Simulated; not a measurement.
Consider the ligand exchange at the Si–N bond: `C#CN[SiH3]` + `S[CH2][GeH3]` → `[SiH3]S[CH2][GeH3]` + `C#CN`.

Program: an electronic-structure code. Geometries: PBE0-D4/def2-TZVP. ΔE: electronic, gas phase. CCSD(T)/CBS is the MP2 limit (def2-TZVPP, def2-QZVPP) plus CCSD(T) − MP2 in def2-TZVPP, frozen cores. This one scheme is used for every species. Functionals use def2-TZVPP. For Ge outer-core shells are correlated without core-valence functions, which leaves a few kJ/mol of doubt a bond. Scalar relativity is left out up to krypton. Each species was taken in one conformer, which may not be the lowest.

```
             species  revPBE energy (Eh)
        `C#CN[SiH3]`          -423.36068
      `S[CH2][GeH3]`         -2516.67806
`[SiH3]S[CH2][GeH3]`         -2807.33794
              `C#CN`          -132.70604
```

Problem. Work out ΔE.

Solution. ΔE = (-2807.33794) + (-132.70604) − (-423.36068) − (-2516.67806) = -0.00524 Eh = -0.14 eV. CCSD(T)/CBS gives -0.06 eV.

Largest T1 diagnostic among the species: 0.012.

Leaving LDA and LC-ωPBE aside and taking each functional with its dispersion term where it has one, the values, not all of them listed here, spread over 0.15 eV, from revPBE-D4 to CAM-B3LYP-D4. LDA lies +0.03 eV from PBE without D4. At CCSD(T), def2-SVP lies +0.05 eV from the extrapolated value and def2-TZVPP +0.02 eV.

Wall times of runs on species here (6 to 12 atoms): revPBE-D4/def2-TZVPP single point (4 runs), 0.5 to 3 s each on 2 to 4 threads; CCSD(T)/def2-QZVPP single point, 2.9 min on 2 threads. They ran on AMD EPYC 7B13 or Arm Neoverse V1 (where recorded). Some hosts were shared, and the program was a development build.
